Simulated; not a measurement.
Harmonic frequencies (cm⁻¹) at PBE0-D4/def2-TZVP from the program: 29, 85, 181, 268, 382, 437, 547, 557, 696, 828, 895, 931, 944, 963, 1014, 1135, 1167, 1489, 1602, 2225, 2231, 3082, 3157, 3677.

Each molecule was computed in one conformer, which needn't be the lowest.

Problem. Which molecule is it?
A. `C=C[NH][InH2]`
B. `Cl[SiH2]B1CN1`
C. `B1C[SiH2][SiH2]1`
D. `[NH2][GeH2][O]BF`

Solution. B.

Wall-clock times of runs on species here: PBE0-D4/def2-TZVP vibrational analysis (4 runs), 2.1 to 3.7 min each. They ran on 2 to 4 threads of Arm Neoverse V1 (where recorded). Some shared hosts; development build.
